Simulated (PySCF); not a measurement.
From one molecule to another.

First species: CH₇F₃Si₃.
SMILES: `FC(F)(F)[SiH]([SiH3])[SiH3]`

Second species: C4H9ClSi.
Atom-mapped SMILES: `[SiH3:1][C@H:2]1[CH2:3][C@H:4]([Cl:5])[CH2:6]1` (hydrogens: H7, H8, H9 on Si1; H10 on C2; H11, H12 on C3; H13 on C4; H14, H15 on C6)

Levels: PBE0/def2-SVPD for dipole moment, HOMO energy, LUMO energy, HOMO–LUMO gap, static isotropic polarisability and electronic spatial extent ⟨r²⟩ about the centre of nuclear charge; TDDFT PBE0/def2-SVPD for lowest singlet excitation; TDA PBE0/def2-SVPD for lowest triplet excitation (Tamm–Dancoff); GFN2-xTB for rotational constant A and rotational constant C. Geometries: GFN2-xTB. All species are isolated and taken at one optimised geometry, non-relativistic unless stated; the electronic structure was computed with PySCF and density fitting.

Dipoles, sizes and rotational constants follow the conformer. The torsions of the flexible species, by atom-mapped SMILES:
- `[F:1][C:2]([F:3])([F:4])[SiH:5]([SiH3:6])[SiH3:7]`: F1–C2–Si5–Si6 -175°

```
                                                         property    column X    column Y
                                                    dipole moment      2.63 D      1.82 D
                                                      HOMO energy    -8.84 eV    -8.10 eV
                                                      LUMO energy    -1.15 eV     0.21 eV
                                                    HOMO–LUMO gap     7.69 eV     8.31 eV
                                        lowest singlet excitation     6.67 eV     7.05 eV
                         lowest triplet excitation (Tamm–Dancoff)     5.60 eV     6.52 eV
                                  static isotropic polarisability    103.7 au     86.6 au
electronic spatial extent ⟨r²⟩ about the centre of nuclear charge  1541 bohr²  1177 bohr²
                                            rotational constant A   1.315 GHz   7.459 GHz
                                            rotational constant C   0.763 GHz   0.980 GHz
```

Question: Which column belongs to which species?

Answer: Column X is the first species and column Y the second. The first has 14 atoms and 82 electrons, the second 15 and 64.

Question: How does each property change from the first species to the second?

Answer: dipole moment -0.81 D; HOMO energy +0.74 eV; LUMO energy +1.36 eV; HOMO–LUMO gap +0.62 eV; lowest singlet excitation +0.38 eV; lowest triplet excitation (Tamm–Dancoff) +0.92 eV; static isotropic polarisability -17.1 au; electronic spatial extent ⟨r²⟩ about the centre of nuclear charge -364 bohr²; rotational constant A +6.144 GHz; rotational constant C +0.217 GHz.

On the first: In atomic units the dipole is 1.04 e·bohr (1 au = 2.5417 D).

On the second: The principal polarisabilities are 73.7, 78.2 and 107.9 au; their mean is the isotropic value. The 6 singlets span 7.05 to 8.00 eV, and their oscillator strengths add up to 0.06.

Of two timed runs behind this (TDDFT PBE0/def2-SVPD; inputs of 14 to 15 atoms), the shorter took 25 s of wall time and the longer 32 s, on one thread of Arm Neoverse V1 or Intel Xeon 6975P-C. The hosts were shared with other jobs, which can slow a run.
